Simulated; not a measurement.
The gradient vanishes at this geometry of H4O2Si3.

```xyz
9

Si    -1.4220     0.2979    -0.5948
Si     0.3792     1.3285    -1.3858
Si     1.2387     0.0662     0.2318
O      2.8791    -0.2111     0.3399
O     -1.8854    -0.2305     0.9186
H     -2.6261     0.0186    -1.4627
H      0.7503    -0.8315     1.3239
H      3.4108     0.2826    -0.3078
H     -2.7246    -0.7207     0.9371
```
Charge 0, spin multiplicity 1.

**Question.** A frequency calculation with PBE/def2-TZVP, restricted follows. What does it show?

**Answer.** Minimum. Vibrational wavenumbers (cm⁻¹): 50, 93, 137, 193, 253, 324 (the lowest ones). Another start of this set ends 2.89 eV lower at this level (bonds 4 H–Si, 4 O–Si, 1 Si–Si; C2v).
